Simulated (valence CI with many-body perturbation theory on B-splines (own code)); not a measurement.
**Lr90+: electric-dipole lines**

Calculated by relativistic CI+MBPT: three valence electrons over a frozen Dirac-Fock core [Ne], radial functions for each j: 11 s, 11 p, 10 d, 8 f, 5 g, 2 h, with the one-electron correlation potential Σ1 (screened to all orders), the two-electron term Σ2, the three-electron term Σ3, Breit, model QED; selected single and double excitations, second order for the rest, scaled by the run's own slope (own B-spline code, finite nucleus).

No measured spectrum was set against this ion. As an estimate, large intervals hold to a few tenths of a per cent, small ones and those within an open d or f shell to about a per cent.

Lines 201 to 250 of 547 in falling wavelength, among levels below 8353.1 eV, chosen from the strongest by gf and those to the six lowest levels. Wavelengths and rates use the calculated energies. Electric multipoles are in the length gauge, E1 and E2 with the static RPA response of the core. Weak lines are less certain than strong ones. Lines between different terms over intervals too small for the method are left out, as are lines whose strength nearly cancels. The highest levels of a list are the least certain.

Levels are named by their leading jj configuration (3d3/2^4 stands for four electrons in 3d with j = 3/2), which in mixed levels can hold well under half, so a name can repeat and another be missing. Letters in brackets count levels of one name in rising energy.

| λ vac (Å) | Upper | Lower | A (s⁻¹) | S (a.u.) with core polarisation | S without |
| --- | --- | --- | --- | --- | --- |
| 5.729 | (3p3/2 3d3/2 3d5/2) J=7/2 [b] | (3s 3d3/2 3d5/2) J=5/2 [b] | 3.48e+13 | 2.58e-02 | 2.61e-02 |
| 5.727 | (3p3/2 3d3/2 3d5/2) J=7/2 [b] | (3s 3d3/2 3d5/2) J=7/2 [b] | 2.48e+13 | 1.84e-02 | 1.86e-02 |
| 5.726 | (3p3/2 3d3/2^2) J=7/2 | (3s 3d3/2^2) J=5/2 | 9.04e+13 | 6.70e-02 | 6.78e-02 |
| 5.726 | (3p1/2 3p3/2 3d5/2) J=3/2 [a] | (3s 3p1/2 3d5/2) J=3/2 | 1.86e+13 | 6.91e-03 | 6.98e-03 |
| 5.726 | (3p3/2 3d3/2^2) J=5/2 | (3s 3d3/2^2) J=5/2 | 9.38e+12 | 5.21e-03 | 5.27e-03 |
| 5.722 | (3s 3p1/2 3d3/2) J=3/2 [a] | (3s 3p1/2^2) J=1/2 | 8.65e+10 | 3.20e-05 | 3.22e-05 |
| 5.719 | (3p3/2 3d5/2^2) J=5/2 [a] | (3s 3d5/2^2) J=5/2 | 1.98e+13 | 1.10e-02 | 1.11e-02 |
| 5.718 | (3p1/2 3p3/2 3d3/2) J=5/2 [b] | (3s 3p1/2 3d3/2) J=3/2 [b] | 2.45e+13 | 1.36e-02 | 1.37e-02 |
| 5.718 | (3p1/2 3p3/2 3d5/2) J=7/2 [a] | (3s 3p1/2 3d5/2) J=7/2 | 4.18e+12 | 3.08e-03 | 3.12e-03 |
| 5.717 | (3s 3p3/2 3d3/2) J=5/2 [a] | (3s 3p1/2 3p3/2) J=3/2 [b] | 1.02e+13 | 5.63e-03 | 5.69e-03 |
| 5.716 | (3p3/2^2 3d5/2) J=1/2 | (3s 3p3/2 3d5/2) J=1/2 | 1.15e+13 | 2.12e-03 | 2.15e-03 |
| 5.712 | (3p3/2 3d5/2^2) J=7/2 [a] | (3s 3d5/2^2) J=5/2 | 3.71e+13 | 2.73e-02 | 2.76e-02 |
| 5.711 | (3p3/2 3d3/2 3d5/2) J=5/2 [c] | (3s 3d3/2 3d5/2) J=3/2 [b] | 1.43e+13 | 7.91e-03 | 7.99e-03 |
| 5.709 | (3s 3p3/2 3d5/2) J=3/2 [a] | (3s^2 3d5/2) J=5/2 | 5.96e+12 | 2.19e-03 | 2.21e-03 |
| 5.708 | (3p1/2 3p3/2 3d5/2) J=5/2 [a] | (3s 3p1/2 3d5/2) J=5/2 [b] | 1.20e+13 | 6.62e-03 | 6.68e-03 |
| 5.706 | (3p3/2 3d5/2^2) J=11/2 | (3s 3d5/2^2) J=9/2 | 4.88e+13 | 5.37e-02 | 5.43e-02 |
| 5.704 | (3p3/2^2 3d3/2) J=5/2 | (3s 3p3/2 3d3/2) J=3/2 [b] | 5.68e+13 | 3.12e-02 | 3.16e-02 |
| 5.703 | (3p1/2 3p3/2 3d5/2) J=9/2 | (3s 3p1/2 3d5/2) J=7/2 | 1.41e+13 | 1.29e-02 | 1.30e-02 |
| 5.699 | (3p3/2 3d3/2 3d5/2) J=7/2 [b] | (3s 3d3/2 3d5/2) J=9/2 | 8.84e+12 | 6.46e-03 | 6.53e-03 |
| 5.699 | (3p3/2^2 3d3/2) J=1/2 | (3s 3p3/2 3d3/2) J=3/2 [b] | 1.20e+13 | 2.19e-03 | 2.22e-03 |
| 5.698 | (3p1/2 3p3/2 3d3/2) J=5/2 [a] | (3s 3p1/2 3d3/2) J=5/2 | 6.60e+12 | 3.62e-03 | 3.65e-03 |
| 5.697 | (3p1/2 3d3/2^2) J=5/2 | (3p1/2^2 3d3/2) J=3/2 | 1.25e+13 | 6.84e-03 | 6.92e-03 |
| 5.696 | (3d3/2^2 3d5/2) J=5/2 [a] | (3p1/2 3d3/2 3d5/2) J=3/2 [b] | 4.93e+12 | 2.70e-03 | 2.73e-03 |
| 5.695 | (3p3/2 3d5/2^2) J=3/2 [a] | (3s 3d5/2^2) J=1/2 | 2.68e+13 | 9.76e-03 | 9.87e-03 |
| 5.695 | (3p3/2^2 3d3/2) J=3/2 [b] | (3s 3p3/2 3d3/2) J=1/2 [b] | 5.79e+13 | 2.11e-02 | 2.14e-02 |
| 5.694 | (3p3/2 3d5/2^2) J=1/2 | (3s 3d5/2^2) J=3/2 | 5.16e+13 | 9.41e-03 | 9.51e-03 |
| 5.693 | (3p3/2 3d3/2 3d5/2) J=3/2 [b] | (3s 3d3/2 3d5/2) J=3/2 [b] | 1.50e+13 | 5.47e-03 | 5.54e-03 |
| 5.691 | (3p3/2^2 3d5/2) J=5/2 [a] | (3s 3p3/2 3d5/2) J=3/2 [b] | 4.23e+13 | 2.31e-02 | 2.33e-02 |
| 5.689 | (3p3/2 3d3/2 3d5/2) J=7/2 [a] | (3s 3d3/2 3d5/2) J=5/2 [a] | 2.69e+13 | 1.96e-02 | 1.98e-02 |
| 5.689 | (3p3/2 3d3/2 3d5/2) J=3/2 [c] | (3s 3d3/2 3d5/2) J=1/2 | 2.97e+13 | 1.08e-02 | 1.09e-02 |
| 5.683 | (3p3/2 3d3/2^2) J=3/2 [b] | (3s 3d3/2^2) J=1/2 | 6.76e+13 | 2.45e-02 | 2.48e-02 |
| 5.682 | (3p3/2 3d3/2 3d5/2) J=7/2 [c] | (3s 3d3/2 3d5/2) J=5/2 [b] | 1.84e+13 | 1.33e-02 | 1.35e-02 |
| 5.678 | (3p3/2 3d3/2 3d5/2) J=5/2 [c] | (3s 3d3/2 3d5/2) J=5/2 [b] | 1.41e+13 | 7.65e-03 | 7.74e-03 |
| 5.672 | (3p1/2 3p3/2^2) J=3/2 | (3s 3p1/2 3p3/2) J=3/2 [b] | 5.01e+12 | 1.81e-03 | 1.83e-03 |
| 5.670 | (3p3/2 3d3/2^2) J=5/2 | (3p1/2 3p3/2 3d3/2) J=3/2 [b] | 5.68e+13 | 3.07e-02 | 3.10e-02 |
| 5.670 | (3d3/2^2 3d5/2) J=3/2 | (3p1/2 3d3/2 3d5/2) J=3/2 [b] | 2.62e+13 | 9.43e-03 | 9.55e-03 |
| 5.669 | (3s 3p3/2 3d3/2) J=3/2 [b] | (3s^2 3d3/2) J=3/2 | 1.94e+13 | 6.99e-03 | 7.06e-03 |
| 5.666 | (3p3/2 3d3/2 3d5/2) J=5/2 [a] | (3s 3d3/2 3d5/2) J=3/2 [a] | 2.49e+13 | 1.34e-02 | 1.36e-02 |
| 5.666 | (3p3/2 3d3/2 3d5/2) J=5/2 [b] | (3s 3d3/2 3d5/2) J=7/2 [a] | 5.43e+12 | 2.92e-03 | 2.95e-03 |
| 5.666 | (3p3/2 3d3/2^2) J=1/2 | (3p1/2 3p3/2 3d3/2) J=3/2 [b] | 3.04e+13 | 5.45e-03 | 5.51e-03 |
| 5.665 | (3p3/2^2 3d5/2) J=3/2 | (3s 3p3/2 3d5/2) J=5/2 [b] | 3.33e+13 | 1.20e-02 | 1.21e-02 |
| 5.663 | (3p3/2 3d3/2 3d5/2) J=5/2 [b] | (3s 3d3/2 3d5/2) J=3/2 [a] | 1.11e+13 | 5.98e-03 | 6.04e-03 |
| 5.662 | (3p3/2 3d3/2 3d5/2) J=1/2 [a] | (3s 3d3/2 3d5/2) J=3/2 [a] | 2.62e+13 | 4.70e-03 | 4.75e-03 |
| 5.662 | (3p3/2 3d3/2 3d5/2) J=9/2 [b] | (3s 3d3/2 3d5/2) J=7/2 [b] | 4.82e+13 | 4.32e-02 | 4.37e-02 |
| 5.661 | (3s 3p3/2 3d3/2) J=5/2 [a] | (3s 3p1/2 3p3/2) J=5/2 | 1.41e+12 | 7.55e-04 | 7.61e-04 |
| 5.661 | (3p1/2 3p3/2 3d5/2) J=5/2 [b] | (3s 3p1/2 3d5/2) J=3/2 | 1.01e+13 | 5.40e-03 | 5.46e-03 |
| 5.661 | (3p3/2 3d3/2 3d5/2) J=3/2 [a] | (3p1/2 3p3/2 3d5/2) J=3/2 [b] | 1.22e+13 | 4.37e-03 | 4.42e-03 |
| 5.659 | (3p3/2^2 3d5/2) J=3/2 | (3s 3p3/2 3d5/2) J=3/2 [b] | 3.14e+13 | 1.12e-02 | 1.14e-02 |
| 5.659 | (3p1/2 3p3/2 3d3/2) J=3/2 [a] | (3s 3p1/2 3d3/2) J=5/2 | 1.29e+13 | 4.63e-03 | 4.68e-03 |
| 5.658 | (3p3/2^2 3d3/2) J=3/2 [b] | (3s 3p3/2 3d3/2) J=5/2 [c] | 4.30e+13 | 1.54e-02 | 1.56e-02 |

The run behind this took 69 s (wall time) on one thread of Arm Neoverse V1. The host was shared with other jobs, which can slow a run.
